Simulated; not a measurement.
C$_{2}$H$_{10}$Al$_{2}$O$_{4}$, singlet, at a GFN2-xTB geometry (such geometries of metal compounds can be far from the true shape); REVPBE/STO-3G.

Here is a job for the program.
Input:
```yaml
crystal:
  periodic: [false, false, false]
  atoms:
    - {symbol: Al, position_ang: [1.27861664, -0.10478913, -0.00879224]}
    - {symbol: Al, position_ang: [-1.27847983, 0.10484609, 0.02037651]}
    - {symbol: C, position_ang: [-0.03670196, 1.75562341, -0.31964601]}
    - {symbol: H, position_ang: [0.98916116, 1.90607584, 0.06485734]}
    - {symbol: H, position_ang: [-0.64017985, 2.51850419, 0.18371512]}
    - {symbol: H, position_ang: [-0.01312590, 2.02294181, -1.37683142]}
    - {symbol: O, position_ang: [1.80905857, -0.01905133, 1.54985466]}
    - {symbol: H, position_ang: [2.01234836, -0.03476708, 2.47020330]}
    - {symbol: O, position_ang: [2.29792983, 0.02830284, -1.29494058]}
    - {symbol: H, position_ang: [2.83484455, 0.05258999, -2.06927220]}
    - {symbol: C, position_ang: [0.02934674, -1.75868539, -0.30314788]}
    - {symbol: H, position_ang: [-0.98713227, -1.90523122, 0.10693582]}
    - {symbol: H, position_ang: [0.64463238, -2.51665061, 0.19329687]}
    - {symbol: H, position_ang: [-0.01915844, -2.03638178, -1.35680243]}
    - {symbol: O, position_ang: [-1.77195451, 0.03449775, 1.59188330]}
    - {symbol: H, position_ang: [-1.95345427, 0.05928468, 2.51657720]}
    - {symbol: O, position_ang: [-2.32786724, -0.04076578, -1.23997014]}
    - {symbol: H, position_ang: [-2.88291617, -0.07260220, -2.00112969]}
basis:
  gaussian:
    orbitals: STO-3G
hamiltonian:
  xc: revpbe
```

Task: What does the program print? Leave out banner, timings and long lists.

Result: 
```
Functional definition: revPBE
761 factors; integrals over basis functions are off by at most 6.9e-5 eV
mean field evaluation 1: about -23305.2770 eV, gradient 5.1e1 eV
mean field evaluation 2: about -23286.2386 eV, gradient 1.0e2 eV
mean field evaluation 4: about -23313.3634 eV, gradient 5.1e0 eV
mean field evaluation 8: about -23313.3102 eV, gradient 8.4e-2 eV
mean field -23313.31019850 eV, -856.7483474658 hartree, gradient 2.4e-5 eV, S^2 0.000000; 0 other end points of the search recorded, 0 dependent functions left out
reference -23313.31024434 eV, -856.7483491502 hartree; 40, 40 occupied and 18, 18 virtual orbitals, 761 factors
Total energy: -23313.31024434 eV, -856.7483491502 hartree
```
